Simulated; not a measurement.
A nudged elastic band was laid between two geometries of C$_{2}$H$_{8}$GeO (12 atoms, charge 0, multiplicity 1).

All numbers below come from RKS PBE-D4/def2-SVP.

* movable images: 5
* climbing image: yes
* spring: 5.0 eV/Å²
* optimiser: quadratic models (default)
* start path: through a guess of the saddle point
* force threshold: 0.03 eV/Å
* iteration limit: 60
* end points: relaxed

Initial state:

```xyz
12
Properties=species:S:1:pos:R:3
Ge -0.350 0.671 0.238
O 0.513 -0.888 -0.082
C 1.043 -1.609 1.008
C -0.907 1.250 -1.545
H -0.516 0.505 -2.266
H -1.541 0.382 1.204
H 0.648 1.651 0.930
H 1.812 -1.033 1.581
H 0.261 -1.936 1.736
H 1.537 -2.524 0.617
H -0.491 2.244 -1.794
H -2.009 1.286 -1.629
```

Final state:

```xyz
12
Properties=species:S:1:pos:R:3
Ge -0.588 1.493 0.360
O 1.229 -0.393 0.087
C 0.898 -1.665 0.627
C -1.198 1.238 -1.309
H 0.738 -0.278 -0.761
H -1.169 0.722 1.565
H 0.504 2.522 0.703
H 1.398 -1.751 1.612
H -0.198 -1.795 0.785
H 1.262 -2.499 -0.015
H -0.840 1.853 -2.148
H -2.037 0.553 -1.504
```

Q: Which bonds break or form, and what moves?

A: Bonds broken: Ge1–O2, C4–H5. Bonds formed: O2–H5. C2H8GeO becomes CH4Ge + CH4O.

Q: Give the energies along the band, and the barrier.

A: The forces met the threshold. The highest image is number 5 of 0 to 6, 2.32 eV above the first end and 0.11 eV above the last; the last end lies 2.21 eV above the first. A structure lower than the first end lies on the path between it and the top, so the climb from that side starts below the end, which may itself be a saddle point or a shallow side well. Neighbouring images differ by up to 2.1 eV, so the band resolves the path poorly. A vibrational analysis at the climbing image gives one clearly imaginary mode, 468i cm⁻¹: a first-order saddle point. The orbitals stay closed-shell, which can raise the energy where a bond breaks towards radicals; this wasn't checked here.

```json
{"image": "0", "path coordinate (Å)": "0.00", "energy (eV)": "0.00", "Ge1–O2 (Å)": "1.81", "C4–H5 (Å)": "1.11", "O2–H5 (Å)": "2.79"}
{"image": "1", "path coordinate (Å)": "1.09", "energy (eV)": "-0.02", "Ge1–O2 (Å)": "1.81", "C4–H5 (Å)": "1.11", "O2–H5 (Å)": "3.01"}
{"image": "2", "path coordinate (Å)": "2.17", "energy (eV)": "0.03", "Ge1–O2 (Å)": "1.81", "C4–H5 (Å)": "1.11", "O2–H5 (Å)": "2.85"}
{"image": "3", "path coordinate (Å)": "3.25", "energy (eV)": "0.08", "Ge1–O2 (Å)": "1.81", "C4–H5 (Å)": "1.11", "O2–H5 (Å)": "2.92"}
{"image": "4", "path coordinate (Å)": "4.34", "energy (eV)": "0.26", "Ge1–O2 (Å)": "1.82", "C4–H5 (Å)": "1.11", "O2–H5 (Å)": "2.34"}
{"image": "5", "path coordinate (Å)": "5.42", "energy (eV)": "2.32", "Ge1–O2 (Å)": "2.14", "C4–H5 (Å)": "1.74", "O2–H5 (Å)": "1.10"}
{"image": "6", "path coordinate (Å)": "6.29", "energy (eV)": "2.21", "Ge1–O2 (Å)": "2.63", "C4–H5 (Å)": "2.52", "O2–H5 (Å)": "0.99"}
```

Q: What is the geometry of the highest image?

A: 
```xyz
12
Properties=species:S:1:pos:R:3
Ge -0.450 1.325 0.411
O 0.948 -0.254 0.017
C 0.836 -1.548 0.607
C -0.932 0.969 -1.348
H 0.343 -0.119 -0.888
H -1.152 0.659 1.628
H 0.580 2.398 0.841
H 1.262 -1.516 1.629
H -0.222 -1.892 0.674
H 1.415 -2.285 0.011
H -0.700 1.750 -2.094
H -1.929 0.513 -1.488
```

The run took 4.1 min on 2 threads of Intel(R) Xeon(R) Platinum 8175M CPU @ 2.50GHz (Skylake/Cascade Lake) (shared host), peak memory 0.18 GiB.
